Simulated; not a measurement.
Species: U IV. Configuration: [Hg] 5f3 6p5 6f1 (not the ground configuration).

Method: scalar-relativistic Kohn-Sham, PBE, spin-polarised, spherical densities, finite nucleus; open shells are filled with parallel spins first (spin-orbit coupling, left out, can overturn this in heavy ions); Fermi nuclear charge, rms radius 5.8571 fm; computed with a radial shooting solver on a logarithmic mesh with Libxc functionals.

Energy parts (eV):
total: -760796.05
kinetic: 893459.09
electron-nucleus: -1922093.70
Hartree: 280649.05
exchange-correlation: -12810.49

Orbitals (lengths in bohr, moments of r in powers of bohr; <r^-3> diverges for s and p1/2):
orbital  occ.  eigenvalue (eV)       <r^4>  <r^-3>
1s up       1        -115949.6   1.961e-07       -
1s down     1        -115949.5   1.961e-07       -
2s up       1        -21706.81  0.00002685       -
2s down     1        -21706.79  0.00002685       -
2p up       3        -18053.29  0.00002441   47490
2p down     3        -18053.25  0.00002441   47490
3s up       1        -5503.177   0.0009469       -
3s down     1        -5502.866   0.0009468       -
3p up       3        -4488.226    0.001128   11520
3p down     3        -4487.901    0.001128   11520
3d up       5        -3604.134   0.0008712    1281
3d down     5        -3603.877   0.0008711    1281
4s up       1        -1424.291     0.01915       -
4s down     1        -1424.062     0.01915       -
4p up       3        -1092.492     0.02658    3027
4p down     3        -1092.294     0.02657    3027
4d up       5        -757.4405     0.03345   306.7
4d down     5        -757.2243     0.03343   306.7
4f up       7        -402.3378     0.03875   68.45
4f down     7        -402.0148     0.03866   68.45
5s up       1        -339.5215      0.3480       -
5s down     1        -338.4580      0.3457       -
5p up       3        -237.1531      0.5747   712.2
5p down     3        -235.7528      0.5692   716.5
5d up       5        -129.0935       1.188   58.57
5d down     5        -127.2572       1.170   59.18
5f up       3         -32.8139       9.112   5.988
5f down     0         -30.4460       9.607   6.036
6s up       1         -77.5698       7.754       -
6s down     1         -74.9559       7.869       -
6p up       3         -51.9584       16.44   126.4
6p down     2         -49.5733       17.13   123.5
6f up       1         -11.5369       832.0  0.4992

The highest occupied level is 6f up at -11.537 eV. The configuration is held as typed, so some empty levels lie below it. The spin density at the nucleus is -23.90 e/bohr^3 (1s -1.49, 2s -0.25, 3s -5.95, 4s 6.70, 5s -28.30, 6s 5.38). Summed over all electrons, <r^2> = 71.00 bohr^2, which gives a Langevin (diamagnetic) susceptibility term of -56.2 x 10^-6 cm^3/mol. The electron density at the nucleus is 6.766e+06 e/bohr^3 (large components only). Spin moment in Bohr magnetons: 5. The density falls to 0.001 e/bohr^3 at r = 4.69 bohr.

Timing: the run behind this took 0.34 s on one thread (processor not recorded).
